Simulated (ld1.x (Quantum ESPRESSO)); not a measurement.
# Building the ultrasoft potential for carbon (LDA (PZ), scalar-relativistic).

```
Element                 : carbon (C)
Generator               : ld1.x (Quantum ESPRESSO) 7.5
Type                    : ultrasoft
Functional              : LDA (PZ)
Relativity              : scalar-relativistic
Frozen core             : [He]
Valence charge          : 4
Reference configuration : 2s2 2p0 (charge +2)
Partial waves           : 2s (bound): rcut 0.85, rcutus 0.95 bohr; 2s channel at 0.45 Ry: rcut 0.85, rcutus 0.95 bohr; 2p (bound, empty): rcut 1.10, rcutus 1.45 bohr; 2p channel at 1.25 Ry: rcut 1.10, rcutus 1.45 bohr; 3d channel at 0.45 Ry: rcut 1.30, rcutus 1.45 bohr; 3d channel at 1 Ry: rcut 1.30, rcutus 1.45 bohr
Local potential         : all-electron potential smoothed inside 1.00 bohr (lloc = -1)
Core correction         : Bessel-smoothed model core, default radius (core density twice the valence density)
Augmentation charge     : PSQ, radius 0.90 bohr
```

All-electron outer shells of the reference configuration (LDA (PZ), scalar-relativistic, ld1.x):

| shell | level (eV) | outermost node (bohr) | outermost maximum (bohr) |
| --- | --- | --- | --- |
| 2s | -40.17 | 0.38 | 1.13 |
| 2p | -31.85 | – | 1.01 |

(1) Is the overlap operator S = 1 + Σ q|β⟩⟨β| positive definite (Bessel basis up to 400 Ry)?

(2) Tests: 2s2 2p2; 2s2 2p1; 2s1 2p0; 2s0 2p4; 2s1 2p2; 2s2 2p2.3; 2s2 2p1.5. Which has the largest error in its energy relative to the reference configuration, and how large is it?

Answers

(1) No: its lowest eigenvalue is -0.112, in the d channel, so the generalised eigenproblem breaks down once the basis is large enough.

(2) 2s0 2p4, with +46 meV (all-electron minus pseudo) on -18.73 eV.

The ghost test of this file was not conclusive. Its overlap operator is not positive definite in a basis up to 400 Ry (lowest eigenvalue d -0.11), so the file is unfit for use: the generalised eigenproblem breaks down once the basis is large enough, and its test numbers describe a broken file.

Time and hardware: the calculation behind this took 0.92 s of wall time on one thread (processor not recorded).
